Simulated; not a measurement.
Ar VII, 12 electrons, occupied as [He] 2s2 2p5 3s2 3p1 (not the ground configuration). Method: scalar-relativistic Kohn-Sham, r2SCAN, spin-polarised, spherical densities, finite nucleus; open shells are filled with parallel spins first; meta-GGA in the generalised Kohn-Sham scheme; Fermi nuclear charge, rms radius 3.4274 fm; computed with a radial shooting solver on a logarithmic mesh with Libxc functionals.

Radial electron density D(r) = 4 pi r^2 rho(r):

| r (bohr) | D(r) (e/bohr) | spin D(r) |
|---|---|---|
| 0.005566 | 1.292 | 0.0000190 |
| 0.007019 | 1.942 | 0.0000677 |
| 0.008852 | 2.880 | 0.000196 |
| 0.01107 | 4.146 | 0.000504 |
| 0.01397 | 5.919 | 0.00127 |
| 0.01761 | 8.225 | 0.00309 |
| 0.02221 | 11.05 | 0.00731 |
| 0.02779 | 14.11 | 0.0163 |
| 0.03505 | 17.26 | 0.0364 |
| 0.0442 | 19.78 | 0.0786 |
| 0.05529 | 20.94 | 0.159 |
| 0.06973 | 20.30 | 0.314 |
| 0.08794 | 17.96 | 0.584 |
| 0.1109 | 15.06 | 1.01 |
| 0.1387 | 13.44 | 1.58 |
| 0.175 | 14.25 | 2.24 |
| 0.2207 | 17.02 | 2.79 |
| 0.2783 | 19.07 | 2.91 |
| 0.3482 | 17.77 | 2.48 |
| 0.4391 | 12.84 | 1.66 |
| 0.5537 | 7.176 | 0.962 |
| 0.6983 | 4.006 | 0.792 |
| 0.8736 | 3.506 | 0.986 |
| 1.102 | 3.366 | 1.05 |
| 1.389 | 2.232 | 0.738 |
| 1.738 | 0.9088 | 0.320 |
| 2.192 | 0.1929 | 0.0741 |
| 2.765 | 0.01944 | 0.00836 |
| 3.486 | 0.0008054 | 0.000400 |

D(r) has 3 maxima, at r = 0.0575, 0.290, 0.962 bohr, and minima at 0.146, 0.846 bohr, inside which lie 2.19, 9.49 electrons.

Time and hardware: the run behind this took 0.12 s of wall time on one thread (processor not recorded).
